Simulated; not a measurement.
Polarisability of the nitrogen ion N5+, [He], at imaginary frequency. Calculated with a radial shooting solver on a logarithmic mesh with Libxc functionals: scalar-relativistic Kohn-Sham, LDA (Slater exchange, Perdew-Wang correlation), spin-polarised, spherical densities, finite nucleus; Fermi nuclear charge, rms radius 2.5582 fm. Response by self-consistent Sternheimer equations with the Hartree and adiabatic LDA kernel, the relativistic mass of each level held fixed and spin-orbit coupling left out.

| w (hartree) | alpha1(iw) (bohr^3) | alpha2(iw) (bohr^5) |
|---|---|---|
| 0.00266 | 0.004859 | 0.0004173 |
| 0.0143 | 0.004859 | 0.0004173 |
| 0.0360 | 0.004859 | 0.0004173 |
| 0.0697 | 0.004859 | 0.0004173 |
| 0.118 | 0.004859 | 0.0004173 |
| 0.186 | 0.004859 | 0.0004173 |
| 0.280 | 0.004858 | 0.0004172 |
| 0.413 | 0.004856 | 0.0004172 |
| 0.605 | 0.004853 | 0.0004170 |
| 0.892 | 0.004846 | 0.0004166 |
| 1.35 | 0.004830 | 0.0004158 |
| 2.12 | 0.004787 | 0.0004135 |
| 3.59 | 0.004658 | 0.0004066 |
| 6.94 | 0.004191 | 0.0003803 |
| 17.5 | 0.002482 | 0.0002630 |

Static values: alpha1 = 0.004859 bohr^3 (0.0007200 angstrom^3; uncoupled 0.005013), alpha2 = 0.0004173 bohr^5, alpha3 = 0.00009135 bohr^7. C6 = 0.0003201, C8 = 0.0001544, triple-dipole C9 = 1.157e-06 atomic units. One-pole (London) frequency 4 C6 / (3 alpha1^2) = 18.075 hartree, against 18.656 for minus the highest occupied eigenvalue.

The run behind this took 0.1 s (wall time) on one thread (processor not recorded).
